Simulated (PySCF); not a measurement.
**Continuum solvent and chemical shifts**

Mapped SMILES: `[CH2:1]=[CH:2][CH2:3][C@H:4]([NH2+:5][CH3:6])[C:7]([F:8])([F:9])[F:10]`. Hydrogens are named by the atom that carries them. Ha(C1) is cis to C3; Ha(C3), Ha(N5) are pro-R; Hb(C3), Hb(N5) are pro-S; Hb(C1) is trans to C3.

GIAO PBE0/pcSseg-1 in PySCF 2.14.0 with density-fitted response routines on one PBE0-D3(BJ)/def2-SVP conformer, non-relativistic, equivalent nuclei averaged. Solvents enter as an IEF-PCM continuum (chloroform with ε = 4.7, dichloromethane with ε = 8.9) around the gas-phase geometry. Shifts are referred to TMS, CFCl3 computed in the same medium.

In chloroform, δ in ppm: C1 141.2, C2 140.7, C7 128.6, C4 61.8, C6 37.5, C3 34.4, F8/F9/F10 -87.4, Hb(C1) 6.32, H(C2) 6.24, Ha(C1) 6.11, Hb(N5) 6.06, Ha(N5) 4.45, Hb(C3) 3.20, H(C6) 3.18. Dipole moment 6.76 D.

(1) How does each δ change in the more polar medium?

(2) Which nuclei move most (in ppm), and what does the model miss?

## Answers

(1) 
```json
{"atoms": "C1", "environment": "terminal =CH2 carbon", "Δδ, dichloromethane": "-0.4"}
{"atoms": "C2", "environment": "alkene CH", "Δδ, dichloromethane": "+0.6"}
{"atoms": "C7", "environment": "CF3 carbon", "Δδ, dichloromethane": "+0.3"}
{"atoms": "C4", "environment": "sp3 CH bonded to N", "Δδ, dichloromethane": "0.0"}
{"atoms": "C6", "environment": "methyl carbon bonded to N", "Δδ, dichloromethane": "+0.2"}
{"atoms": "C3", "environment": "allylic sp3 CH2", "Δδ, dichloromethane": "+0.1"}
{"atoms": "F8/F9/F10", "environment": "fluorine of a CF3 group", "Δδ, dichloromethane": "-0.2"}
{"atoms": "Hb(C1)", "environment": "hydrogen on a terminal =CH2 carbon", "Δδ, dichloromethane": "-0.05"}
{"atoms": "H(C2)", "environment": "hydrogen on an alkene CH", "Δδ, dichloromethane": "+0.01"}
{"atoms": "Ha(C1)", "environment": "hydrogen on a terminal =CH2 carbon", "Δδ, dichloromethane": "-0.01"}
{"atoms": "Hb(N5)", "environment": "hydrogen on an ammonium nitrogen", "Δδ, dichloromethane": "+0.03"}
{"atoms": "Ha(N5)", "environment": "hydrogen on an ammonium nitrogen", "Δδ, dichloromethane": "+0.12"}
{"atoms": "Hb(C3)", "environment": "hydrogen on an allylic sp3 CH2", "Δδ, dichloromethane": "-0.05"}
{"atoms": "H(C6)", "environment": "hydrogen on a methyl carbon bonded to N", "Δδ, dichloromethane": "-0.02"}
```

Changes are relative to chloroform. The dipole moment becomes 6.86 D in dichloromethane.

(2) C2 (alkene CH, +0.6 ppm) in dichloromethane. A continuum only polarises the solute; specific hydrogen bonds, the anisotropy of aromatic solvents and changes of geometry or conformer are outside it, as are counter-ions.

Cost: of two timed runs behind this (PBE0/pcSseg-1 NMR shielding; inputs of 21 atoms), the shorter took 69 s of wall time and the longer 82 s, on one thread (processor not recorded).
